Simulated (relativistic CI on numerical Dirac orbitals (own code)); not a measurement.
# Slater and spin-orbit integrals, Lv⁷⁰⁺

Calculated at this level of theory: Dirac-Coulomb-Breit CI, orbitals from a KLI potential per configuration, a model potential for QED, unscaled Slater integrals (own radial code, finite nucleus).

Slater integrals F^k, G^k are unscaled and averaged over j, outside the closed core [Ar] 3d10; ζ comes from projecting the Hamiltonian with its Breit term on Σ l·s of the shell.

- 4s²4p⁶4d⁹4f: ζ(4d) = 574610, F^2(4d,4f) = 438480, F^4(4d,4f) = 283340, G^1(4d,4f) = 417950, G^3(4d,4f) = 296930, G^5(4d,4f) = 220850, ζ(4f) = 130960 cm⁻¹; <r>(4d) = 0.2287, <r^2>(4d) = 0.06008, <r>(4f) = 0.2091, <r^2>(4f) = 0.0493 (bohr units).
- 4s²4p⁵4d¹⁰4f: ζ(4p) = 5.8093e+06, F^2(4p,4f) = 450460, G^2(4p,4f) = 345300, G^4(4p,4f) = 256040, ζ(4f) = 130680 cm⁻¹; <r>(4p) = 0.2234, <r^2>(4p) = 0.05719, <r>(4f) = 0.209, <r^2>(4f) = 0.04929 (bohr units).
- 4s²4p⁶4d⁹5s: ζ(4d) = 578230, G^2(4d,5s) = 86383 cm⁻¹; <r>(4d) = 0.2281, <r^2>(4d) = 0.05977, <r>(5s) = 0.3565, <r^2>(5s) = 0.1426 (bohr units).

Averages of the first 10 configurations, taken without configuration mixing, which lowers the lowest level and can move excited configurations by several eV; other configurations of the list can lie among them:

```json
{"Configuration": "4s²4p⁶4d¹⁰", "Parity": "even", "States": "1", "Average energy above the lowest level (eV)": "0.2"}
{"Configuration": "4s²4p⁶4d⁹4f", "Parity": "odd", "States": "140", "Average energy above the lowest level (eV)": "518.0"}
{"Configuration": "4s²4p⁵4d¹⁰4f", "Parity": "even", "States": "84", "Average energy above the lowest level (eV)": "1368.4"}
{"Configuration": "4s²4p⁶4d⁹5s", "Parity": "even", "States": "20", "Average energy above the lowest level (eV)": "1386.7"}
{"Configuration": "4s4p⁶4d¹⁰4f", "Parity": "odd", "States": "28", "Average energy above the lowest level (eV)": "2340.9"}
{"Configuration": "4s²4p⁶4d⁹5p", "Parity": "odd", "States": "60", "Average energy above the lowest level (eV)": "1813.0"}
{"Configuration": "4s²4p⁶4d⁹5d", "Parity": "even", "States": "100", "Average energy above the lowest level (eV)": "2191.0"}
{"Configuration": "4s²4p⁵4d¹⁰5s", "Parity": "odd", "States": "12", "Average energy above the lowest level (eV)": "2239.2"}
{"Configuration": "4p⁶4d¹⁰4f²", "Parity": "even", "States": "91", "Average energy above the lowest level (eV)": "4687.4"}
{"Configuration": "4p⁶4d⁹4f³", "Parity": "odd", "States": "3640", "Average energy above the lowest level (eV)": "5206.5"}
```

Cost: the run behind this took 3.2 s (wall time) on one thread of Arm Neoverse N1. The host was shared with other jobs.
